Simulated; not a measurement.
Consider the ligand exchange at a B–S bond: `BSC=C` + `O[SiH](S)Cl` → `BO[SiH](S)Cl` + `C=CS`.

Calculated with an electronic-structure code (gas phase, PBE0-D4/def2-TZVP geometries, no zero-point term in ΔE). CCSD(T)/CBS adds triple-zeta CCSD(T) − MP2 to the extrapolated MP2 energy (def2 sets, frozen cores). This one scheme is used for every species. Functionals use def2-TZVPP. Each species was taken in one conformer, which may not be the lowest.

```csv
level,ΔE (kJ/mol)
PBE-D4,-11.1
PBE0-D4,-15.5
PBE,-10.5
HF/def2-TZVPP,-41.9
```

(1) What does CCSD(T)/CBS give? (Best estimate.)

Largest T1 diagnostic among the species: 0.014.

## Answers

(1) The program gave: -21.3 kJ/mol. The listed levels differ from it by 10.2, 5.8, 10.8, -20.6 kJ/mol.

From PBE to PBE0 (25 % exact exchange), in def2-TZVPP and without D4, ΔE moves by −4.3 kJ/mol. In def2-TZVPP, CCSD(T) changes the Hartree–Fock value by +19.0 kJ/mol (the triples alone add +4.0 kJ/mol) and MP2 changes it by +22.3 kJ/mol.

CCSD(T)/CBS has its own doubt, a few kJ/mol and more with outer-core shells, so smaller differences from it don't rank the levels.

Wall-clock times of runs on species here (7 to 9 atoms): PBE-D4/def2-TZVPP single point (4 runs), 0.7 to 3.1 s each; PBE0-D4/def2-TZVP vibrational analysis (3 runs), 20 s to 1.8 min each. They ran on 2 to 4 threads of various AMD EPYC, Arm Neoverse and Intel Xeon processors. The hosts were shared, so the times are rough. The program was a development build.
